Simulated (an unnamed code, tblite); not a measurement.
Cost and result up the ladder for MoO2(OtBu)2 (C8H18MoO4) (31 atoms). Total charge 0; singlet. Geometry: PBE-D4/def2-SVP.

```xyz
31

Mo    0.744    0.338   -0.063
O     1.952    0.368   -1.270
O     1.338    1.278    1.234
O     0.415   -1.411    0.498
C     1.047   -2.449    1.287
C     1.135   -1.961    2.737
C     0.138   -3.676    1.161
C     2.437   -2.721    0.699
H     1.616   -2.727    3.377
H     1.733   -1.029    2.802
H     0.124   -1.754    3.140
H    -0.878   -3.444    1.535
H     0.545   -4.522    1.749
H     0.058   -3.990    0.101
H     3.081   -1.820    0.775
H     2.359   -3.002   -0.369
H     2.936   -3.547    1.244
O    -0.847    1.057   -0.720
C    -1.346    2.276   -1.323
C    -0.575    2.520   -2.625
C    -2.834    2.025   -1.591
C    -1.142    3.421   -0.324
H    -0.945    3.435   -3.129
H     0.508    2.647   -2.426
H    -0.700    1.664   -3.317
H    -2.963    1.166   -2.277
H    -3.300    2.919   -2.052
H    -3.364    1.800   -0.644
H    -0.066    3.560   -0.096
H    -1.671    3.207    0.626
H    -1.534    4.372   -0.737
```

The unnamed code on 4 threads of Arm Neoverse V1 on a shared host; xTB runs through tblite. Times are rough, summed over both states, and most runs start from the orbitals of an earlier one. PBE0-D4/def2-SVP serves as the yardstick here, not as an exact answer. The other state is a triplet.

In the def2 sets Mo takes a core potential; there is no spin–orbit coupling. The xTB rows come from tblite.

xTB has no spin-polarisation term.

```json
{"level": "GFN2-xTB", "functions": "75"}
{"level": "GFN1-xTB", "functions": "93"}
{"level": "PBE-D4/def2-SVP", "functions": "289", "wall time": "31 s"}
{"level": "PBE0-D4/def2-SVP", "functions": "289", "wall time": "67 s"}
```

Problem. Estimate what each level gives for the vertical triplet (eV).

Solution. 
```tsv
level	vertical triplet (eV)	difference from PBE0-D4/def2-SVP (eV)
GFN2-xTB	4.40	0.54
GFN1-xTB	5.27	1.41
PBE-D4/def2-SVP	4.13	0.27
PBE0-D4/def2-SVP	3.86	0.00
```
